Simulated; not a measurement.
**Ligand exchange: SnH3Br + SiH(SiH3)Br2 → SiH3(SnH3) + SiHBr3**

Species: SnH3Br `[Br][SnH3]`, singlet; SiH(SiH3)Br2, singlet; SiH3(SnH3), singlet; SiHBr3 `Br[SiH](Br)Br`, singlet. The partners trade Br for SiH3: Sn–Br and Si–SiH3 bonds give way to Sn–SiH3 and Si–Br.

Shapes, held fixed at every level: PBE0-D4/def2-TZVP. Programs: an electronic-structure code. The zero-point and thermal change to 298 K, harmonic and unscaled (PBE0-D4/def2-TZVP), is -0.5 kJ/mol.

| level | kind | ΔH(298 K) (kJ/mol) | less CCSD(T)/def2-TZVPP | core time (sum over the molecules) |
| --- | --- | --- | --- | --- |
| HF/def2-SVP | Hartree–Fock | +7.1 | +16.8 | – |
| SPW92/def2-TZVPP | LDA | -16.1 | -6.4 | 16 s |
| r2SCAN-D4/def2-TZVPP | meta-GGA | -7.6 | +2.1 | 56 s |
| wB97M-V/def2-TZVPP | range-separated hybrid | -10.6 | -0.9 | 2.6 min |
| wB97X-V/def2-TZVPP | range-separated hybrid | -4.0 | +5.7 | 1.9 min |
| MP2/def2-TZVPP | perturbation theory | -16.7 | -7.0 | – |
| CCSD(T)/def2-TZVPP | coupled cluster or CI | -9.7 | 0.0 | 19 min |

The highest level, CCSD(T)/def2-TZVPP, gives ΔH(298 K) = -9.7 kJ/mol; the levels span -16.7 to +7.1. They disagree on the sign: 1 of 7 are positive. The column of differences is taken from that level and isn't an error. No measured value is set beside it here. For atoms past krypton def2 sets carry core potentials with scalar relativity. Relativity is left out for Br. Outer-core shells of Br, Sn are correlated in most correlated rows, in sets that cover them unevenly. Core time is wall time times threads, on shared x86 and Arm servers, and rough.

Time and hardware: 28 timed runs behind this (inputs of 5 to 8 atoms) needed 0.8 s to 3.1 min of wall time each (median 9.3 s), on 2 to 4 threads of Intel Xeon Platinum 8259CL or Intel Xeon Platinum 8488C (where recorded). For example: r2SCAN-D4/def2-TZVPP single point (4 runs), 3 to 7 s each; PBE0-D4/def2-TZVP vibrational analysis (4 runs), 31 s to 3.1 min each. The times give a sense of scale, and aren't a controlled comparison. Some hosts were shared, so the times are rough. The program was a development build.
